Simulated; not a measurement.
Sg2+, configuration [Rn] 5f14 6d3 7s1. Calculated with a radial shooting solver on a logarithmic mesh with Libxc functionals: scalar-relativistic Kohn-Sham, LDA (Slater exchange, VWN5 correlation), spin-polarised, spherical densities, finite nucleus; open shells are filled with parallel spins first (spin-orbit coupling, left out, can overturn this in heavy ions); Fermi nuclear charge, rms radius 5.97 fm (estimated from 0.836 A^(1/3) + 0.57 fm); hard spherical wall at 7 bohr.

Unscreened Slater integrals over Kohn-Sham orbitals (hartree). They are taken over the spin-up orbitals.

F0(6d,6d): 0.44062
F2(6d,6d): 0.23463
F4(6d,6d): 0.15627
F0(6d,7s): 0.37757
G2(6d,7s): 0.14517
F0(6d,5f): 0.55184
F2(6d,5f): 0.16064
F4(6d,5f): 0.079870
G1(6d,5f): 0.065839
G3(6d,5f): 0.054490
G5(6d,5f): 0.042566
F0(6d,6p): 0.51325
F2(6d,6p): 0.24436
G1(6d,6p): 0.26772
G3(6d,6p): 0.16781
F0(7s,7s): 0.34327
F0(7s,5f): 0.43384
G3(7s,5f): 0.021874
F0(7s,6p): 0.41265
G1(7s,6p): 0.050259
F0(5f,5f): 1.0491
F2(5f,5f): 0.52719
F4(5f,5f): 0.34782
F6(5f,5f): 0.25694
F0(5f,6p): 0.76643
F2(5f,6p): 0.31659
G2(5f,6p): 0.17480
G4(5f,6p): 0.13406
F0(6p,6p): 0.65838
F2(6p,6p): 0.36040

Derived for the open shells (J is the average intra-shell exchange parameter used in DFT+U). 6d: Racah B = F2/49 - 5 F4/441 = 0.003017 hartree, C = 35 F4/441 = 0.01240 hartree, C/B = 4.11, F4/F2 = 0.666, J = (F2 + F4)/14 = 0.02792 hartree.

Run time: the calculation behind this took 0.35 s (wall time) on one thread (processor not recorded).
